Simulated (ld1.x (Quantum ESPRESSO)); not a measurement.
Cutoff test, tin, ultrasoft

ld1.x (Quantum ESPRESSO) 7.5 input, shortened:

```
&input
   title='Sn', zed=50., rel=1, dft='PZ', iswitch=3,
   config='[Kr] 4d10 5s1.75 5p2.25'
 /
 &inputp
   pseudotype=3, tm=.true., lloc=-1, rcloc=1.55,
   nlcc=.true., new_core_ps=.true.,
   which_augfun='PSQ', rmatch_augfun_nc=.true.
 /
4
5S  1  0   1.75   0.00  1.95  2.20  0.0
5S  1  0   0.00  -0.35  1.95  2.20  0.0
5P  2  1   2.25   0.00  1.65  2.00  0.0
5P  2  1   0.00   4.90  1.65  2.00  0.0
 &test
   configts(1)='5s1.75 5p2.25'
 /
```

The pseudo-atom Hamiltonian at the reference potential is diagonalised in spherical Bessel functions j_l(qr) that vanish at 20 bohr, with q² up to the cutoff. All-electron valence levels (Ry): 5s -0.8116, 5p -0.2964.

Q: How do the lowest levels (Ry) of each channel move with the cutoff, and are there ghosts?

A:

| cutoff (Ry) | s #1 | s #2 | p #1 | p #2 | d #1 | f #1 | Σ f·Δε (mRy) |
| --- | --- | --- | --- | --- | --- | --- | --- |
| 8 | -0.8113 | -0.0343 | -0.2903 | 0.0253 | -0.0228 | 0.1070 | 14.4 |
| 10 | -0.8115 | -0.0343 | -0.2933 | 0.0250 | -0.0640 | 0.1070 | 7.1 |
| 12 | -0.8116 | -0.0343 | -0.2953 | 0.0249 | -0.1128 | 0.1070 | 2.7 |
| 15 | -0.8116 | -0.4164 | -0.2963 | 0.0248 | -0.1633 | 0.1070 | 0.4 |
| 18 | -2.1690 | -0.8115 | -0.2963 | 0.0247 | -0.2313 | 0.1070 | 0.3 |
| 21 | -2.9322 | -0.8116 | -0.2963 | 0.0247 | -0.2668 | 0.1070 | 0.3 |
| 400 | -4.1661 | -0.8116 | -0.2964 | 0.0247 | -0.3430 | 0.1070 | 0.0 |

Result: ghost states, extra bound levels that the all-electron valence spectrum of the same l lacks: s at -56.7 eV, d at -4.7 eV (a true bound ghost makes a file unfit for plane-wave use); 10 mRy is reached at 10 Ry and 1 mRy at 15 Ry.

Test run stopped at test 6 of 9 (negative rho).

The calculation behind this needed 2 s on one thread (processor not recorded).
